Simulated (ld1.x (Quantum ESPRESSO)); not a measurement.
## Cutoff test, Sm, TM

| Property | Result |
| --- | --- |
| Element | samarium (Sm) |
| Generator | ld1.x (Quantum ESPRESSO) 7.5 |
| Type | norm-conserving Troullier–Martins (Kleinman–Bylander form) |
| Functional | BP86 |
| Relativity | fully relativistic |
| Frozen core | [Kr] 4d10 |
| Valence charge | 16 |
| Reference configuration | 4f6 5s2 5p6 5d0 6s0 6p0 (charge +2) |
| Partial waves | 5s (bound): rc 1.95 bohr; 5p (bound): rc 1.96 bohr; 4f (bound): rc 1.15 bohr; 5d (bound, empty): rc 3.25 bohr |
| Local potential | the d channel |
| Core correction | Bessel-smoothed model core inside 0.85 bohr |

Open shells are filled in proportion to 2j + 1 (rel_dist='average').

The pseudo-atom Hamiltonian at the reference potential is diagonalised in spherical Bessel functions j_l(qr) that vanish at 20 bohr, with q² up to the cutoff. All-electron valence levels (Ry): 5s -4.1652, 6s -0.9915, 5p1/2 -2.8747, 6p1/2 -0.7256, 5p3/2 -2.6124, 6p3/2 -0.6909, 4f5/2 -1.1822, 4f7/2 -1.1421, 5d3/2 -1.0109, 5d5/2 -0.9897.

Q: How do the lowest levels (Ry) of each channel move with the cutoff, and are there ghosts?

A:

| cutoff (Ry) | s #1 | s #2 | s #3 | s #4 | p1/2 #1 | p1/2 #2 | p3/2 #1 | p3/2 #2 | f5/2 #1 | f7/2 #1 | f7/2 #2 | d3/2 #1 | d3/2 #2 | d5/2 #1 | Σ f·Δε (mRy) |
| --- | --- | --- | --- | --- | --- | --- | --- | --- | --- | --- | --- | --- | --- | --- | --- |
| 8 | -5.0606 | -3.3362 | -0.7490 | -0.3508 | -2.8012 | -0.7026 | -2.5667 | -0.6790 | -0.3004 | -0.3004 | -0.1658 | -0.9586 | -0.3810 | -0.9586 | 7139.1 |
| 25 | -10.8580 | -4.1564 | -0.9081 | -0.4059 | -2.8708 | -0.7235 | -2.6092 | -0.6966 | -0.3019 | -0.3019 | -0.1675 | -0.9963 | -0.3884 | -0.9963 | 5180.3 |
| 50 | -11.5213 | -4.1649 | -0.9129 | -0.4074 | -2.8744 | -0.7239 | -2.6120 | -0.6966 | -0.3024 | -0.3024 | -0.1680 | -0.9963 | -0.3884 | -0.9963 | 5142.0 |
| 100 | -11.5490 | -4.1652 | -0.9131 | -0.4075 | -2.8746 | -0.7239 | -2.6123 | -0.6966 | -0.3110 | -0.3113 | -0.1788 | -0.9963 | -0.3884 | -0.9963 | 5087.4 |
| 180 | -11.5498 | -4.1652 | -0.9131 | -0.4075 | -2.8746 | -0.7239 | -2.6123 | -0.6966 | -1.1062 | -1.0710 | -0.2909 | -0.9963 | -0.3884 | -0.9963 | 437.9 |
| 400 | -11.5498 | -4.1652 | -0.9131 | -0.4075 | -2.8746 | -0.7239 | -2.6123 | -0.6966 | -1.1819 | -1.1419 | -0.2915 | -0.9963 | -0.3884 | -0.9963 | 0.0 |

Result: ghost state, extra bound levels that the all-electron valence spectrum of the same l lacks: s at -157.1 eV (a true bound ghost makes a file unfit for plane-wave use); 10 mRy is reached at 260 Ry and 1 mRy at over 300 Ry.

5 of 7 tests not solved or not reliable.

Run time: the run behind this took 3.9 s of wall time on one thread (processor not recorded).
